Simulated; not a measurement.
Values are calculated unless marked as measured or tabulated.
Task: These are the eigenvalues of the occupied orbitals of an atom or ion with whole-number occupations (eV). Level of theory: non-relativistic Kohn-Sham, TPSS, spin-polarised, spherical densities, point nucleus; meta-GGA in the generalised Kohn-Sham scheme (a radial shooting solver on a logarithmic mesh with Libxc functionals).

| orbital | eigenvalue |
|---|---|
| 1s down | -115097.9 |
| 1s up | -115097.9 |
| 2s up | -22573.65 |
| 2s down | -22566.52 |
| 2p up | -21966.69 |
| 2p down | -21961.39 |
| 3s up | -7843.737 |
| 3s down | -7841.180 |
| 3p up | -7555.797 |
| 3p down | -7552.912 |
| 3d up | -7028.478 |
| 3d down | -7022.954 |
| 4s up | -3746.650 |
| 4s down | -3732.260 |
| 4p up | -3612.237 |
| 4p down | -3597.464 |
| 4d up | -3372.685 |
| 4d down | -3357.243 |

Which element is it, and in what charge state? The configuration may be excited. Open shells, if any, are filled with parallel spins first.

Result: Z = 97, berkelium, charge +55: Bk55+ in [Kr] 4d6. The list shows which subshells hold electrons but not how many an open one holds; the 1s level, -4229.8 hartree, gives Z - s = 92.0 by -(Z - s)^2/2, which with screening narrows Z to a few neighbours, and the depths of the outer levels then fix element, charge and occupations together.

The calculation behind this took 0.17 s on one thread (processor not recorded).
